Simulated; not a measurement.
Reactions of CH$_{5}$AlOS, SMILES `[AlH2][O]CS`.

Program: an electronic-structure code. Geometries: PBE0-D4/def2-TZVP. ΔE: electronic, gas phase. CCSD(T)/CBS adds triple-zeta CCSD(T) − MP2 to the extrapolated MP2 energy (def2 sets, frozen cores). This one scheme is used for every species, atoms too. Functionals use def2-TZVPP. B3LYP here is the variant with VWN-RPA as its local correlation; programs differ in this. Open shells (•) are unrestricted, without spin–orbit coupling. Spin–orbit coupling would lower the free atoms: a little for Al, C, O, S. Each species was taken in one conformer, which may not be the lowest. Close contacts that the SMILES don't draw, and that count in the energies: S···Al 2.54 Å in `[AlH2][O]CS`; S···Al 2.56 Å in `[CH3][AlH][O]CS`.

```csv
reaction,CCSD(T)/CBS(def2) (kJ/mol)
`[AlH2][O]CS` + `N[Si]1(Cl)CO1` → `[AlH2][NH][Si]1(Cl)CO1` + `OCS`,58
`[AlH2][O]CS` + H₂ → `C[O][AlH2]` + H₂S,-39
`[AlH2][O]CS` + NH₃ → `NCS` + `[OH][AlH2]`,?
`[AlH2][O]CS` + `BCl` → `[AlH2][BH]Cl` + `OCS`,195
`[AlH2][O]CS` → Al• + C• + 5 H• + O• + S•,?
`[AlH2][O]CS` → `[CH3][Al]([OH])[SH]`,?
`[AlH2][O]CS` → `C[O][AlH][SH]`,-140
`[AlH2][O]CS` + `C/C=N\[SiH2]Cl` → `[CH3][AlH][O]CS` + `C=N[SiH2]Cl`,-26
`[AlH2][O]CS` + `FCS` → `FCSCS` + `[OH][AlH2]`,-32
`[AlH2][O]CS` + `C[NH][AlH2]` → `C[N]([AlH2])[AlH2]` + `OCS`,80
```

Fill in the missing values. (Estimate.)

The calculation gave: `[AlH2][O]CS` + NH₃ → `NCS` + `[OH][AlH2]`: +11.6 kJ/mol; `[AlH2][O]CS` → Al• + C• + 5 H• + O• + S•: +2980.9 kJ/mol; `[AlH2][O]CS` → `[CH3][Al]([OH])[SH]`: -249.4 kJ/mol.

Largest T1 diagnostic: 0.018, for Al•.

Wall times of runs on species here (2 to 12 atoms): PBE0-D4/def2-TZVPP single point (21 runs), 0.05 to 7.5 s each; PBE0-D4/def2-TZVP relaxation (21 runs), 0.15 s to 3.6 min each; CCSD(T)/def2-TZVPP single point (21 runs), 0.1 s to 8.2 min each; PBE0-D4/def2-TZVP vibrational analysis (18 runs), 0.15 s to 3.9 min each. They ran on 2 to 4 threads of various AMD EPYC, Arm Neoverse and Intel Xeon processors (where recorded). Some hosts were shared, so the times are rough. The program was a development build.
